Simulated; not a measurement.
The protactinium ion Pa16+, configuration [Xe] 4f14 5d7 (the NIST ground configuration). Method: non-relativistic Kohn-Sham, LB94 model potential, spin-polarised, spherical densities, point nucleus; open shells are filled with parallel spins first (spin-orbit coupling, left out, can overturn this in heavy ions); relativity is left out, which matters for an element this heavy; computed with a radial shooting solver on a logarithmic mesh with Libxc functionals.

Unscreened Slater integrals over Kohn-Sham orbitals (hartree). They are taken over the spin-up orbitals. Empty in this configuration: 6s.

\begin{tabular}{lr}
integral & value \\ \hline
F0(5d,5d) & 1.0669 \\
F2(5d,5d) & 0.57113 \\
F4(5d,5d) & 0.39280 \\
F0(5d,5p) & 1.1073 \\
F2(5d,5p) & 0.59245 \\
G1(5d,5p) & 0.75179 \\
G3(5d,5p) & 0.47856 \\
F0(5d,5s) & 1.1243 \\
G2(5d,5s) & 0.58326 \\
F0(5d,6s) & 0.77655 \\
G2(5d,6s) & 0.10009 \\
F0(5p,5p) & 1.1542 \\
F2(5p,5p) & 0.62586 \\
F0(5p,5s) & 1.1741 \\
G1(5p,5s) & 0.81716 \\
F0(5p,6s) & 0.78973 \\
G1(5p,6s) & 0.076095 \\
F0(5s,5s) & 1.1953 \\
F0(5s,6s) & 0.79526 \\
G0(5s,6s) & 0.053587 \\
F0(6s,6s) & 0.66550 \\
\end{tabular}

Derived for the open shells (J is the average intra-shell exchange parameter used in DFT+U). 5d: Racah B = F2/49 - 5 F4/441 = 0.007202 hartree, C = 35 F4/441 = 0.03117 hartree, C/B = 4.33, F4/F2 = 0.688, J = (F2 + F4)/14 = 0.06885 hartree.

Timing: the run behind this took 0.23 s on one thread (processor not recorded).
